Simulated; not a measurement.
The gradient vanishes at this geometry of [Mo(O)2Cl]+.

```xyz
4

Mo     0.1963     0.2699     0.2384
O      1.5417    -0.4578    -0.3766
O     -0.5877    -0.8760     1.4363
Cl    -1.1503     1.0639    -1.2980
```
Charge +1, spin multiplicity 3.

Q: Is this stationary point a minimum or a saddle point for B3LYP (VWN5)/def2-TZVP with def2 ECPs, unrestricted? Give the evidence from the Hessian.

A: Minimum. Vibrational wavenumbers (cm⁻¹): 123, 169, 230, 470, 637, 1045. At this level the state lies 45.8 kcal/mol above the end found at multiplicity 1. At this point <S²> = 2.01. Spin–orbit coupling is left out, which matters for heavy atoms.
